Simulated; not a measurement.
Cm2+, configuration [Rn] 5f8 (the NIST ground configuration).

Method: Dirac Kohn-Sham, PBE, spin-unpolarised, spherical densities, finite nucleus; open shells fill j = l - 1/2 first; Fermi nuclear charge, rms radius 5.8153 fm; computed with a radial shooting solver on a logarithmic mesh with Libxc functionals.

Energy parts (eV):
| part | energy |
|---|---|
| total | -852775.16 |
| kinetic | 1068291.93 |
| electron-nucleus | -2222016.80 |
| Hartree | 315047.83 |
| exchange-correlation | -14098.12 |

Orbitals (lengths in bohr, moments of r in powers of bohr):
\begin{tabular}{lrrr}
orbital & occ. & eigenvalue (eV) & <r^2> \\ \hline
1s1/2 & 2 & -128370.4 & 0.0002319 \\
2s1/2 & 2 & -24380.73 & 0.003390 \\
2p1/2 & 2 & -23575.19 & 0.002309 \\
2p3/2 & 4 & -18836.09 & 0.003469 \\
3s1/2 & 2 & -6247.056 & 0.02196 \\
3p1/2 & 2 & -5872.849 & 0.01961 \\
3p3/2 & 4 & -4768.743 & 0.02568 \\
3d3/2 & 4 & -4173.549 & 0.01916 \\
3d5/2 & 6 & -3955.055 & 0.02076 \\
4s1/2 & 2 & -1639.540 & 0.1009 \\
4p1/2 & 2 & -1467.260 & 0.09999 \\
4p3/2 & 4 & -1173.254 & 0.1265 \\
4d3/2 & 4 & -898.7271 & 0.1245 \\
4d5/2 & 6 & -845.4443 & 0.1327 \\
4f5/2 & 6 & -483.9755 & 0.1232 \\
4f7/2 & 8 & -469.5914 & 0.1271 \\
5s1/2 & 2 & -379.6557 & 0.4223 \\
5p1/2 & 2 & -310.3757 & 0.4539 \\
5p3/2 & 4 & -237.3289 & 0.5750 \\
5d3/2 & 4 & -135.5151 & 0.7123 \\
5d5/2 & 6 & -124.6463 & 0.7637 \\
5f5/2 & 6 & -17.1532 & 1.969 \\
5f7/2 & 2 & -15.8484 & 2.130 \\
6s1/2 & 2 & -65.8306 & 2.074 \\
6p1/2 & 2 & -45.6861 & 2.606 \\
6p3/2 & 4 & -34.3326 & 3.560 \\
\end{tabular}

The highest occupied level is 5f7/2 at -15.848 eV. The density falls to 0.001 e/bohr^3 at r = 3.68 bohr.

Timing: the run behind this needed 0.18 s of wall time on one thread (processor not recorded).
